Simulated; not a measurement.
The gradient vanishes at this geometry of Mo3S2 (point group Cs).

```xyz
5

Mo     0.1470     0.0000    -3.4269
Mo     0.6130     0.0000    -1.5823
S     -1.3645     0.0000     0.1639
Mo     0.4186     0.0000     1.3742
S      0.1858     0.0000     3.4711
```
Charge 0, spin multiplicity 1.

**Question.** Is this stationary point a minimum or a saddle point for B3LYP (VWN5)-D3(BJ)/def2-TZVP with def2 ECPs, restricted? Give the evidence from the Hessian.

**Answer.** First-order saddle, 89i cm⁻¹. Harmonic wavenumbers (cm⁻¹): 89i, 26, 47, 87, 136, 181, 509, 548, 573. The lowest imaginary mode moves mainly S5, Mo4. Stepping along it and relaxing lowers the energy by 63.6 kcal/mol: the atoms rearrange to a network that is three-dimensional, 6 bonds (1 Mo with 2 neighbours, 1 Mo with 3 neighbours, 1 Mo with 4 neighbours, 1 S with 1 neighbour, 1 S with 2 neighbours), and the point group is then C1 (minimum). The finite-difference Hessian keeps the D3 coordination weights fixed. Another start of this set ends 9.35 kcal/mol lower than the final point (three-dimensional, 8 bonds (1 Mo with 3 neighbours, 2 Mo with 4 neighbours, 1 S with 2 neighbours, 1 S with 3 neighbours); Cs). Spin–orbit coupling is left out, which matters for heavy atoms. The multiplicity was held at 1; other spin states were not compared, and one may lie lower.
